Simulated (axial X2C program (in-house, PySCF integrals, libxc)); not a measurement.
**Photoelectron levels of HsSi by EOM-IP-CCSD**

Calculated with an in-house all-electron X2C program for linear molecules (integrals from PySCF): two-component X2C with atomic mean-field Coulomb and Gaunt terms, Gaussian nuclei, basis Hs dyall-cv3z, Si dyall-v3z with contracted cores.

R = 1.997 Å (0.920 times 2.171 Å, the PBE0 minimum at charge 0 for the lowest determinant).

Vertical ionisation energies of HsSi to the states of HsSi⁺:

| Ω of HsSi⁺ | vertical IE (eV) | above lowest (cm⁻¹) | ionised spinor | one-hole weight |
| --- | --- | --- | --- | --- |
| 1/2 | 8.900 | 0 | 54% Hs dσ, 12% Hs sσ, 10% Hs dπ | 0.92 |
| 3/2 | 9.007 | 856 | 42% Hs dδ, 34% Hs dπ, 17% Si pπ | 0.94 |
| 1/2 | 9.419 | 4182 | 42% Si pσ, 29% Hs sσ, 12% Hs pσ | 0.94 |
| 3/2 | 10.108 | 9742 | 54% Hs dδ, 33% Hs dπ, 9% Si pπ | 0.93 |
| 1/2 | 10.515 | 13019 | 61% Hs dπ, 14% Si pπ, 8% Hs dσ | 0.91 |

This point took 20 s on 1 thread of Arm Neoverse N1, on a shared host.

Reference electrons by ω block (each with its −ω partner): 1/2: 34, 3/2: 18, 5/2: 7, 7/2: 2. 12 electrons of HsSi correlated (inner shells frozen), 94 natural virtual spinors (a truncated set); levels can be off by some tenths of an eV. Roots sought by Ω: (1/2: 4, 3/2: 3, 5/2: 1); rows need 60 % one-particle weight and stop where some Ω has no more roots. Missing are any skipped roots, higher Ω and states of a further excitation; these come out far too high here and may in truth be low or lowest. T1 of the reference 0.025 (Lee–Taylor). Number of frozen shells: Hs 6 s, 5 p, 3 d, 2 f; Si 2 s, 1 p. Large amplitudes in the reference (orbital relaxation or multireference character) lower the reliability.
